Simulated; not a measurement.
Species: Po IV. Configuration: [Hg] 6p1 (the NIST ground configuration).

Calculated with a radial shooting solver on a logarithmic mesh with Libxc functionals: non-relativistic Kohn-Sham, exchange-only B88, spin-polarised, spherical densities, point nucleus; open shells are filled with parallel spins first (spin-orbit coupling, left out, can overturn this in heavy ions); relativity is left out, which matters for an element this heavy.

Energy parts (eV):
total: -562589.42
kinetic: 562589.42
electron-nucleus: -1335827.58
Hartree: 220784.45
exchange: -10135.70

Orbitals (lengths in bohr, moments of r in powers of bohr; r(90%) holds 90 % of the orbital's charge):
orbital	occ.	eigenvalue (eV)	<1/r>	<r>	r(90%)	<r^4>
1s up	1	-83110.73	83.45	0.01801	0.0320	4.734e-07
1s down	1	-83110.71	83.45	0.01801	0.0320	4.734e-07
2s up	1	-14111.47	19.70	0.07568	0.116	0.00007532
2s down	1	-14111.47	19.70	0.07568	0.116	0.00007532
2p up	3	-13604.53	19.74	0.06389	0.103	0.00004696
2p down	3	-13604.51	19.74	0.06389	0.103	0.00004696
3s up	1	-3424.462	7.683	0.1899	0.277	0.002504
3s down	1	-3424.452	7.683	0.1899	0.277	0.002504
3p up	3	-3181.729	7.642	0.1806	0.269	0.002196
3p down	3	-3181.715	7.642	0.1806	0.269	0.002196
3d up	5	-2728.345	7.582	0.1572	0.242	0.001436
3d down	5	-2728.332	7.582	0.1572	0.242	0.001436
4s up	1	-801.5473	3.404	0.4131	0.589	0.05271
4s down	1	-801.5252	3.405	0.4131	0.589	0.05270
4p up	3	-693.8436	3.321	0.4150	0.599	0.05572
4p down	3	-693.8197	3.322	0.4150	0.599	0.05571
4d up	5	-494.4793	3.152	0.4172	0.618	0.06242
4d down	5	-494.4541	3.152	0.4171	0.618	0.06241
4f up	7	-222.8154	2.860	0.4203	0.660	0.08226
4f down	7	-222.7883	2.860	0.4203	0.660	0.08224
5s up	1	-163.7988	1.483	0.9019	1.28	1.181
5s down	1	-163.7316	1.484	0.9017	1.28	1.178
5p up	3	-126.3874	1.382	0.9600	1.38	1.573
5p down	3	-126.3098	1.382	0.9594	1.38	1.566
5d up	5	-64.4902	1.136	1.151	1.71	3.684
5d down	5	-64.3154	1.139	1.147	1.70	3.602
6s up	1	-38.0448	0.5896	2.151	3.06	37.90
6s down	1	-36.9605	0.5944	2.141	3.05	37.52
6p up	1	-29.1758	0.5146	2.447	3.50	64.57
6p down	0	-27.9981	0.5161	2.448	3.52	65.66

The highest occupied level is 6p up at -29.176 eV. Summed over all electrons, <r^2> = 47.21 bohr^2, which gives a Langevin (diamagnetic) susceptibility term of -37.4 x 10^-6 cm^3/mol. The spin density at the nucleus is -1.109 e/bohr^3 (1s -0.054, 2s 0.010, 3s 0.016, 4s -0.005, 5s -0.013, 6s -1.063). For comparison, the ionisation energy in NIST's Atomic Spectra Database is 36 eV (theoretical). In exact Kohn-Sham theory the highest level is minus the ionisation energy, but local and semilocal functionals leave it too shallow, through self-interaction and a potential that decays too fast; potentials with the right tail come closer. The electron density at the nucleus is 4.264e+05 e/bohr^3. The density falls to 0.001 e/bohr^3 at r = 3.84 bohr.

The calculation behind this took 0.32 s of wall time on one thread (processor not recorded).
